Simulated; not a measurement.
Values are calculated unless marked as measured or tabulated.
Kinetic energies: the exact non-interacting value of the Kohn-Sham orbitals and orbital-free approximations, as 100 (|E| - |E exact|)/|E exact|, negative where the magnitude is too small. Species: Po4+ [Hg]; H 1s1; Si3+ [Ne] 3s1; Tc2+ [Kr] 4d5; Sc3+ [Ar]. Level of theory: non-relativistic Kohn-Sham, PBE, spin-polarised, spherical densities, point nucleus (a radial shooting solver on a logarithmic mesh with Libxc functionals). Every spin shell is full or empty, so the densities are truly spherical. Functionals are evaluated on that one density, not self-consistently.

| functional | Po4+ | H | Si3+ | Tc2+ | Sc3+ |
|---|---|---|---|---|---|
| exact (hartree) | 20672.5 | 0.494812 | 286.738 | 4203.72 | 758.079 |
| Thomas-Fermi | -4.53 | -8.99 | -7.54 | -5.53 | -6.89 |
| von Weizsacker | -65.17 | 0.00 | -36.13 | -56.28 | -43.97 |
| TF + vW | +30.30 | +91.01 | +56.33 | +38.19 | +49.13 |
| TF + vW/9 | -0.66 | +2.12 | -0.44 | -0.67 | -0.67 |
| TF + vW/5 | +2.43 | +11.01 | +5.23 | +3.21 | +4.31 |
| APBEK | +0.06 | +1.56 | +0.33 | +0.14 | +0.17 |
| revAPBEK | +0.19 | +2.46 | +0.73 | +0.34 | +0.48 |
| Perdew 92 | -0.66 | +2.14 | -0.43 | -0.66 | -0.66 |
| Thakkar | -0.78 | +1.92 | +0.04 | -0.50 | -0.24 |
| Pearson | -0.81 | -2.89 | -1.70 | -0.96 | -1.40 |
| LKT | +15.64 | +61.68 | +32.75 | +20.38 | +27.55 |
| PG1 | +12.19 | +54.24 | +26.72 | +16.05 | +22.11 |
| DePristo-Kress | -0.19 | +1.98 | +0.12 | -0.06 | +0.01 |
| Ernzerhof | -0.46 | +5.74 | +0.32 | -0.36 | -0.14 |

Time and hardware: 5 timed runs behind this took 0.1 to 0.41 s of wall time each (median 0.18 s), on one thread (processor not recorded).
